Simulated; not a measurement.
Results of a calculation; reference values are marked as such.
Species: Md96+. Configuration: [He] 2s2 2p0.75 3p0.25 (fractional occupations, a model configuration).

Level of theory: scalar-relativistic Kohn-Sham, exchange-only LDA, spin-unpolarised, spherical densities, point nucleus (a radial shooting solver on a logarithmic mesh with Libxc functionals).

Energy parts (Ry):
total: -32477.5586
kinetic: 46343.9383
electron-nucleus: -79407.3237
Hartree: 801.8019
exchange: -215.9750

Orbitals (lengths in bohr, moments of r in powers of bohr):
1s: occ. 2; eigenvalue (Ry) -11788.08; <r> 0.01174; <r^2> 0.0001965; <r^4> 1.143e-07
2s: occ. 2; eigenvalue (Ry) -2982.845; <r> 0.04800; <r^2> 0.002749; <r^4> 0.00001322
2p: occ. 0.75; eigenvalue (Ry) -2566.278; <r> 0.04559; <r^2> 0.002540; <r^4> 0.00001269
3p: occ. 0.25; eigenvalue (Ry) -1124.755; <r> 0.1174; <r^2> 0.01600; <r^4> 0.0003885

The highest occupied level is 3p at -15303.1 eV. The density falls to 0.001 e/bohr^3 at r = 0.33 bohr.

Time and hardware: the run behind this took 0.05 s of wall time on one thread (processor not recorded).
